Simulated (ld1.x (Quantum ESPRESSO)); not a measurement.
**Cutoff test, nickel (Ni), PAW**

nickel, PAW, made with ld1.x (Quantum ESPRESSO) 7.5 (BLYP, scalar-relativistic). Core [Ne] 3s2, reference 3p6 3d8 4s2 4p0. Waves: 4s (bound): rcut 2.15, rcutus 2.50 bohr; 4s channel at 5 Ry: rcut 2.15, rcutus 2.50 bohr; 3p (bound): rcut 1.10, rcutus 1.15 bohr; 4p (bound, empty): rcut 1.10, rcutus 1.15 bohr; 3d (bound): rcut 0.95, rcutus 1.25 bohr; 3d channel at -0.2 Ry: rcut 0.95, rcutus 1.25 bohr. Local part: all-electron potential smoothed inside 2.15 bohr (lloc = -1). Core correction: Bessel-smoothed model core, default radius (core density twice the valence density). Augmentation charge: GAUSS, radius 0.95 bohr.

The pseudo-atom Hamiltonian at the reference potential is diagonalised in spherical Bessel functions j_l(qr) that vanish at 20 bohr, with q² up to the cutoff. All-electron valence levels (Ry): 4s -0.4117, 3p -5.2324, 4p -0.0878, 3d -0.6452.

**Question.** How do the lowest levels (Ry) of each channel move with the cutoff, and are there ghosts?

**Answer.**

| cutoff (Ry) | s #1 | p #1 | p #2 | p #3 | d #1 | f #1 | Σ f·Δε (mRy) |
| --- | --- | --- | --- | --- | --- | --- | --- |
| 8 | -0.4116 | -2.1541 | -0.0165 | 0.0718 | 0.0563 | 0.1080 | 24082.9 |
| 15 | -0.4117 | -3.9515 | -0.0430 | 0.0568 | 0.0558 | 0.1080 | 13294.5 |
| 30 | -0.4117 | -5.0270 | -0.0641 | 0.0494 | -0.1271 | 0.1080 | 5377.8 |
| 45 | -0.4117 | -5.2085 | -0.0751 | 0.0464 | -0.5628 | 0.1080 | 803.1 |
| 60 | -0.4117 | -5.2302 | -0.0823 | 0.0447 | -0.6400 | 0.1080 | 55.5 |
| 90 | -0.4117 | -5.2317 | -0.0876 | 0.0435 | -0.6444 | 0.1080 | 11.0 |
| 140 | -0.4117 | -5.2324 | -0.0877 | 0.0435 | -0.6452 | 0.1080 | 1.4 |
| 200 | -0.4117 | -5.2325 | -0.0878 | 0.0435 | -0.6453 | 0.1080 | 0.2 |
| 400 | -0.4117 | -5.2325 | -0.0878 | 0.0435 | -0.6453 | 0.1080 | 0.0 |

Result: no extra level below or beside the all-electron valence levels (s, p, d, f tested); 10 mRy is reached at 100 Ry and 1 mRy at 160 Ry.

The calculation behind this took 2.2 s on one thread (processor not recorded).
